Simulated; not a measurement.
Reactions of CH₅BClFOSi (`OCB(F)[SiH2]Cl`).

Calculated with an electronic-structure code (gas phase, PBE0-D4/def2-TZVP geometries, no zero-point term in ΔE). CBS: MP2 limit from def2 TZ/QZ plus the TZ coupled-cluster correction, frozen cores. This one scheme is used for every species, atoms too. Double bonds are as drawn, so ΔE can hold a change between cis and trans. Functionals use def2-TZVPP. No spin–orbit coupling; open shells (•) take unrestricted orbitals. Spin–orbit coupling would lower the free atoms: a little for B, C, Cl, F, O, Si. Bonds to Br are less sure, by a few kJ/mol each and by 10 to 20 or more in all where they break to atoms, as the def2 sets lack core-valence functions. Scalar relativity is left out up to krypton. Each species was taken in one conformer, which may not be the lowest.

| reaction | ωB97X-V (kcal/mol) | MP2/CBS(def2) (kcal/mol) | CCSD/CBS(def2) (kcal/mol) | CCSD(T)/CBS(def2) (kcal/mol) |
| --- | --- | --- | --- | --- |
| `OCB(F)[SiH2]Cl` → B• + C• + Cl• + F• + 5 H• + O• + Si• | 968.9 | 986.8 | 949.2 | 963.8 |
| `OCB(F)[SiH2]Cl` + CH₃NH₂ → `CNB(F)[SiH2]Cl` + CH₃OH | -35.6 | -37.6 | -36.6 | -36.6 |
| `OCB(F)[SiH2]Cl` + `CN[SiH2]Cl` → `CN([SiH2]Cl)[SiH2]Cl` + `OCBF` | -21.0 | -25.2 | -22.8 | -22.8 |
| `OCB(F)[SiH2]Cl` + `CC(N)=O` → `CC(=O)N[SiH2]Cl` + `OCBF` | -20.5 | -24.1 | -22.5 | -22.3 |
| `OCB(F)[SiH2]Cl` → `FCB(Cl)O[SiH3]` | -25.7 | -27.5 | -26.7 | -26.3 |
| `OCB(F)[SiH2]Cl` + NH₃ → `NB(F)[SiH2]Cl` + CH₃OH | -32.7 | -33.7 | -33.3 | -32.9 |
| `OCB(F)[SiH2]Cl` + `[SiH3]/C=C/Br` → `OCB(F)Br` + `[SiH3]/C=C\[SiH2]Cl` | -34.5 | -38.2 | -36.4 | -36.4 |
| `OCB(F)[SiH2]Cl` + `BN` → `BN[SiH2]Cl` + `OCBF` | -17.3 | -20.7 | -19.4 | -18.8 |
| `OCB(F)[SiH2]Cl` + H₂ → `FB[SiH2]Cl` + CH₃OH | -2.1 | -1.6 | -3.8 | -2.4 |
| `OCB(F)[SiH2]Cl` + ethanol → `CCO[SiH2]Cl` + `OCBF` | -31.3 | -34.5 | -33.0 | -32.4 |

Largest T1 diagnostic: 0.014, for `CC(N)=O`.

Wall-clock times of runs on species here (2 to 13 atoms): PBE0-D4/def2-TZVPP single point (21 runs), 0.05 to 6 s each on 2 to 4 threads, plus one NVIDIA H100 GPU for 3 of the runs; PBE0-D4/def2-TZVP vibrational analysis (12 runs), 0.15 s to 5.1 min each on 2 to 4 threads. They ran on various AMD EPYC and Arm Neoverse processors (where recorded). Some hosts and some GPUs were shared with other jobs. The program was a development build.
